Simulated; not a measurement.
Values are calculated unless marked as measured or tabulated.
All-electron atom: Np2+ in [Hg] 5f5 6p5 7s1 (not the ground configuration).

Level of theory: Dirac Kohn-Sham, PBE, spin-unpolarised, spherical densities, finite nucleus; open shells are shared between the two j in proportion to 2j + 1; Fermi nuclear charge, rms radius 5.7436 fm (a radial shooting solver on a logarithmic mesh with Libxc functionals).

Energy parts (eV):
total: -785281.32
kinetic: 965867.11
electron-nucleus: -2029116.08
Hartree: 291240.34
exchange-correlation: -13272.69

Orbitals (lengths in bohr, moments of r in powers of bohr; r(max) is where P^2 peaks):
orbital     occ.  eigenvalue (eV)    r(max)      <r^2>   <1/r>
1s1/2          2        -118748.8  0.007972  0.0002542   124.8
2s1/2          2        -22282.23   0.04778   0.003737   31.65
2p1/2          2        -21518.30   0.03397   0.002565   31.64
2p3/2          4        -17479.60   0.04303   0.003729   23.08
3s1/2          2        -5655.083    0.1349    0.02417   11.51
3p1/2          2        -5302.138    0.1247    0.02167   11.42
3p3/2          4        -4368.970    0.1427    0.02778   9.159
3d3/2          4        -3803.281    0.1096    0.02081   9.062
3d5/2          6        -3615.002    0.1144    0.02244   8.610
4s1/2          2        -1460.468    0.3001     0.1119   4.934
4p1/2          2        -1299.829    0.2958     0.1113   4.827
4p3/2          4        -1055.240    0.3305     0.1386   4.049
4d3/2          4        -797.6872    0.3181     0.1377   3.870
4d5/2          6        -752.8310    0.3281     0.1463   3.712
4f5/2          6        -414.1855    0.2784     0.1392   3.449
4f7/2          8        -402.3874    0.2828     0.1434   3.389
5s1/2          2        -336.5551    0.6220     0.4785   2.195
5p1/2          2        -273.5457    0.6392     0.5186   2.084
5p3/2          4        -215.0109    0.7112     0.6465   1.794
5d3/2          4        -122.3875    0.7671     0.8182   1.571
5d5/2          6        -113.7069    0.7907     0.8736   1.511
6s1/2          2         -63.6478     1.325      2.329  0.9227
6p1/2    1.66667         -45.3880     1.444      2.907  0.8184
6p3/2    3.33333         -35.8218     1.638      3.794  0.7004
5f5/2    2.14286         -18.3893     1.019      2.350  0.9671
5f7/2    2.85714         -17.4428     1.039      2.496  0.9407
7s1/2          1         -15.8864     3.134      13.17  0.3680

The highest occupied level is 7s1/2 at -15.886 eV. The density falls to 0.001 e/bohr^3 at r = 4.40 bohr. Summed over all electrons, <r^2> = 65.44 bohr^2, which gives a Langevin (diamagnetic) susceptibility term of -51.8 x 10^-6 cm^3/mol.

The calculation behind this took 0.22 s on one thread (processor not recorded).
